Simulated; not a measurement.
Question: These are the eigenvalues of the occupied orbitals of an atom or ion with whole-number occupations (hartree). All-electron calculation, scalar-relativistic Kohn-Sham, BLYP, spin-polarised, spherical densities, finite nucleus; Fermi nuclear charge, rms radius of each element as measured or else 0.836 A^(1/3) + 0.57 fm. Program: a radial shooting solver on a logarithmic mesh with Libxc functionals.

1s up: -5793.838
1s down: -5793.838
2s up: -1138.608
2s down: -1138.607
2p up: -897.2749
2p down: -897.2738
3s up: -298.4006
3s down: -298.4003
3p up: -233.1823
3p down: -233.1819
3d up: -187.0979
3d down: -187.0972
4s up: -81.33854
4s down: -81.33747
4p up: -60.15498
4p down: -60.15393
4d up: -42.59187
4d down: -42.59065
4f up: -25.29522
4f down: -25.29412
5s up: -19.29536
5s down: -19.29307
5p up: -12.41178
5p down: -12.40983
5d up: -6.27405
5d down: -6.27188
6s up: -2.88874
6s down: -2.87563
6p up: -1.28849
6p down: -1.26185
5f up: -0.69181
5f down: -0.68377
7s up: -0.27036
6d up: -0.13936
7p up: -0.07530

Which element is it, and in what charge state? The configuration may be excited. Open shells, if any, are filled with parallel spins first.

Answer: Z = 104, rutherfordium, charge 0: Rf in [Rn] 5f14 6d2 7s1 7p1. The list shows which subshells hold electrons but not how many an open one holds; the 1s level, -5793.8 hartree, gives Z - s = 107.6 by -(Z - s)^2/2, which with screening and relativity narrows Z to a few neighbours, and the depths of the outer levels then fix element, charge and occupations together.

Timing: the run behind this took 0.5 s of wall time on one thread (processor not recorded).
